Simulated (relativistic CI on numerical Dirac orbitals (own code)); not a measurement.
Hs XXI: q coefficients and field-shift factors

These numbers are calculated, not measured: Dirac-Coulomb-Breit CI, KLI orbitals optimised for each configuration, derivatives by finite differences, unscaled Slater integrals, QED left out (own radial code, finite nucleus).

CI space (outside the closed core [Xe] 4f14 5d10): 5f8 6s2, 5f10, 5f9 6s. The list is cut by size and lacks configurations that can hold low levels.

With x = (α/α₀)² − 1 an excitation energy changes as ω = ω₀ + qx; K = 2q/ω₀ is the relative enhancement. Terms are leading LS components, so labels can repeat. The field-shift factor is F = δν/δ⟨r²⟩ for the transition from the lowest level.

Lowest level 5f8 6s2 7F_6.

| Level | ω₀ (cm⁻¹) | q (cm⁻¹) | K | F (GHz/fm²) |
| --- | --- | --- | --- | --- |
| 5f8 6s2 5D_4 | 7490.6 | -5002 | -1.34 | -2.74 |
| 5f8 6s2 5D_2 | 21594.9 | 1216 | 0.113 | 3.2 |
| 5f8 6s2 7F_5 | 24197.4 | 29900 | 2.47 | 24.1 |
| 5f8 6s2 7F_3 | 30294.9 | 29080 | 1.92 | 24.1 |
| 5f8 6s2 7F_0 | 34134.0 | 18180 | 1.07 | 15.4 |
| 5f8 6s2 7F_6 | 35069.0 | 13710 | 0.782 | 14 |
| 5f8 6s2 7F_1 | 37758.2 | 33390 | 1.77 | 27.6 |
| 5f8 6s2 7F_4 | 45774.6 | 19050 | 0.832 | 19.1 |
| 5f8 6s2 5L_10 | 50514.5 | 20280 | 0.803 | 21.3 |
| 5f8 6s2 3I_7 | 51398.5 | 18780 | 0.731 | 20.2 |
| 5f8 6s2 5H_5 | 56343.6 | 23570 | 0.836 | 23.7 |
| 5f8 6s2 3K_8 | 57472.3 | 20840 | 0.725 | 22.4 |
| 5f8 6s2 7F_4 | 59189.8 | 51790 | 1.75 | 43.5 |

At this charge energies of transitions that change n are usually good to better than 1 %, and those within a shell (Δn = 0) to a few per cent. Terms inside the open d or f shell come out 10 to 20 % too wide with unscaled integrals.
